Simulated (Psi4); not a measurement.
C2H9AsGa (SMILES [CH3][Ga]([CH3])<-[AsH3]), doublet, geometry from GFN2-xTB (such geometries of metal compounds can be far from the true shape) (the spin is typed, not shown lowest).

The Psi4 input:
```
memory 2 GB

molecule mol {
0 2
Ga    0.391062    1.004628    0.130822
C     1.883544    2.526520   -0.170799
H     2.557211    2.302247   -1.001191
H     2.474264    2.630115    0.742916
H     1.385476    3.478343   -0.370077
C    -0.938321    1.314451    1.777218
H    -1.692086    0.525177    1.831452
H    -1.444864    2.276413    1.672229
H    -0.374961    1.325225    2.713521
As   -0.622399   -1.799902   -0.553130
H    -0.030703   -2.015080    0.805317
H     0.725849   -2.004718   -1.174379
H    -0.855283   -3.310251   -0.660502
}

set {
  basis 6-31g
  reference uks
}

energy('pbe0')
print_variables()
```

Task: Give the nuclear repulsion energy at the level PBE0/6-31G in Psi4 1.11.

Result: 460.0304 Eh

Task: Estimate the number of basis functions that PBE0/6-31G returns for this input.

Result: 94

Task: Give the <S^2> at the level PBE0/6-31G.

Result: 0.754

Task: What is the computed dipole moment (PBE0/6-31G)?

Result: 0.49 D

Task: What is the computed total energy (PBE0/6-31G)?

Result: -4240.6608 Eh

These values belong to the state on which the SCF converged, which isn't shown to be the lowest.
